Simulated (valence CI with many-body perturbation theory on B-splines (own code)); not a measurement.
Values are calculated unless marked as measured or tabulated.
## Level structure of Hs¹⁰³⁺

Level of theory: valence CI with perturbative core correlation (CI+MBPT): three valence electrons over a frozen Dirac-Fock core [He], radial functions for each j: 11 s, 11 p, 9 d, 7 f, 5 g, 2 h, 1 i, with the one-electron correlation potential Σ1 (screened to all orders), the two-electron term Σ2, the three-electron term Σ3, Breit, model QED; selected single and double excitations, second order for the rest (own B-spline code, finite nucleus).

No measured spectrum was set against this ion. As an estimate, large intervals hold to a few tenths of a per cent, small ones and those within an open d or f shell to about a per cent.

Levels 1 to 45 of 98, with energies above the lowest level, (2s^2 2p1/2) J=1/2. "Leading %" is the weight of the configuration and term that name the level; weights of strongly mixed levels are sums over their largest components and can fall short. In the jj column 3d3/2^4 stands for four electrons in 3d with j = 3/2.

```csv
No.,Configuration,Term,J,E (Ry),Leading %,Second component,Leading jj
1,2s2.2p,2P°,1/2,0.0,100,,2s^2 2p1/2 (100 %)
2,2s.2p2,4P,1/2,37.8,46,33 % 2s.2p2 2S,2s 2p1/2^2 (100 %)
3,2s2.2p,2P°,3/2,686.8,99,,2s^2 2p3/2 (99 %)
4,2s.2p2,4P,3/2,712.0,89,7 % 2s.2p2 2D,2s 2p1/2 2p3/2 (100 %)
5,2s.2p2,2D,5/2,714.7,66,34 % 2s.2p2 4P,2s 2p1/2 2p3/2 (100 %)
6,2s.2p2,2D,3/2,725.2,60,40 % 2s.2p2 2P,2s 2p1/2 2p3/2 (100 %)
7,2s.2p2,2P,1/2,725.6,67,33 % 2s.2p2 4P,2s 2p1/2 2p3/2 (100 %)
8,2p3,2P°,3/2,763.3,50,27 % 2p3 2D°,2p1/2^2 2p3/2 (99 %)
9,2s.2p2,4P,5/2,1400.9,66,34 % 2s.2p2 2D,2s 2p3/2^2 (100 %)
10,2s.2p2,2S,1/2,1415.2,67,22 % 2s.2p2 4P,2s 2p3/2^2 (100 %)
11,2s.2p2,2P,3/2,1415.3,56,33 % 2s.2p2 2D,2s 2p3/2^2 (100 %)
12,2p3,4S°,3/2,1443.0,56,44 % 2p3 2D°,2p1/2 2p3/2^2 (100 %)
13,2p3,2D°,5/2,1443.9,100,,2p1/2 2p3/2^2 (100 %)
14,2p3,2P°,1/2,1452.1,100,,2p1/2 2p3/2^2 (100 %)
15,2s2.3s,2S,1/2,2046.4,98,,2s^2 3s (98 %)
16,2s2.3p,2P°,1/2,2057.7,96,,2s^2 3p1/2 (96 %)
17,2s.2p.3s,4P°,1/2,2070.1,87,12 % 2s.2p.3s 2P°,2s 2p1/2 3s (99 %)
18,2s.2p.3s,4P°,3/2,2072.5,56,44 % 2s.2p.3s 2P°,2s 2p1/2 3s (100 %)
19,2s.2p.3s,2P°,1/2,2077.8,96,,2s 2p1/2 3s (98 %)
20,2s.2p.3p,4D,1/2,2079.3,72,22 % 2s.2p.3p 2P,2s 2p1/2 3p1/2 (100 %)
21,2s.2p.3p,4D,3/2,2081.4,38,36 % 2s.2p.3p 2D,2s 2p1/2 3p1/2 (100 %)
22,2s.2p.3p,4P,1/2,2089.6,44,32 % 2s.2p.3p 2S,2s 2p1/2 3p1/2 (99 %)
23,2p2.3s,4P,1/2,2113.9,44,32 % 2p2.3s 2S,2p1/2^2 3s (98 %)
24,2p2.3p,2P°,1/2,2121.9,48,37 % 2p2.3p 4D°,2p1/2^2 3p1/2 (98 %)
25,2p3,2P°,3/2,2137.4,50,28 % 2p3 2D°,2p3/2^3 (100 %)
26,2s2.3p,2P°,3/2,2260.8,98,,2s^2 3p3/2 (98 %)
27,2s2.3d,2D,3/2,2267.1,98,,2s^2 3d3/2 (98 %)
28,2s.2p.3p,4P,3/2,2284.4,33,26 % 2s.2p.3p 4D,2s 2p1/2 3p3/2 (100 %)
29,2s.2p.3p,2D,5/2,2286.9,43,40 % 2s.2p.3p 4D,2s 2p1/2 3p3/2 (100 %)
30,2s.2p.3p,2D,3/2,2287.8,42,26 % 2s.2p.3p 2P,2s 2p1/2 3p3/2 (100 %)
31,2s.2p.3p,2P,1/2,2288.2,44,22 % 2s.2p.3p 2S,2s 2p1/2 3p3/2 (100 %)
32,2s.2p.3d,4F°,3/2,2289.7,65,15 % 2s.2p.3d 2D°,2s 2p1/2 3d3/2 (100 %)
33,2s.2p.3d,2F°,5/2,2292.3,39,35 % 2s.2p.3d 4F°,2s 2p1/2 3d3/2 (100 %)
34,2s.2p.3d,2P°,3/2,2293.7,30,27 % 2s.2p.3d 2D°,2s 2p1/2 3d3/2 (100 %)
35,2s.2p.3d,4D°,1/2,2294.2,51,44 % 2s.2p.3d 2P°,2s 2p1/2 3d3/2 (100 %)
36,2s2.3d,2D,5/2,2310.8,98,,2s^2 3d5/2 (98 %)
37,2p2.3p,2P°,3/2,2326.5,36,18 % 2p2.3p 4D°,2p1/2^2 3p3/2 (97 %)
38,2p2.3d,2D,3/2,2331.5,44,31 % 2p2.3d 4F,2p1/2^2 3d3/2 (98 %)
39,2s.2p.3d,4P°,5/2,2333.7,32,31 % 2s.2p.3d 4D°,2s 2p1/2 3d5/2 (100 %)
40,2s.2p.3d,2F°,7/2,2336.2,43,34 % 2s.2p.3d 4F°,2s 2p1/2 3d5/2 (100 %)
41,2s.2p.3d,2F°,5/2,2337.4,43,28 % 2s.2p.3d 2D°,2s 2p1/2 3d5/2 (100 %)
42,2s.2p.3d,2P°,3/2,2338.0,39,28 % 2s.2p.3d 2D°,2s 2p1/2 3d5/2 (98 %)
43,2p2.3d,2D,5/2,2375.6,38,17 % 2p2.3d 4D,2p1/2^2 3d5/2 (98 %)
44,2s2.4s,2S,1/2,2733.8,98,,2s^2 4s (98 %)
45,2s2.4p,2P°,1/2,2738.0,98,,2s^2 4p1/2 (98 %)
```

The ionisation energy to 2s2 1S_0 of the next ion comes out as 48095 eV (NIST: 48100 ± 500 eV (theoretical)). All 98 levels together are meant to be complete up to 2910.1 Ry.

The run behind this took 2.7 min of wall time on one thread of Intel Xeon Platinum 8259CL (Skylake/Cascade Lake). The host was shared with other jobs.
